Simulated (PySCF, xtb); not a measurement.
(methylsilylamino)silylmethane (C₂H₁₁NSi₂), SMILES C[SiH2]N[SiH2]C.

xtb with GFN2-xTB at its own geometry gives an orbital gap of 5.44 eV and a dipole moment of 1.01 D.

Coordinates come from a PBE0-D3(BJ)/def2-SVP optimisation. Other conformers were not sampled.

What does PBE/def2-TZVP (PySCF) give? (Estimate from the structure and the level; the computed values follow.)

gap 5.48 eV (levels -5.88 and -0.40 eV), dipole 1.56 D.
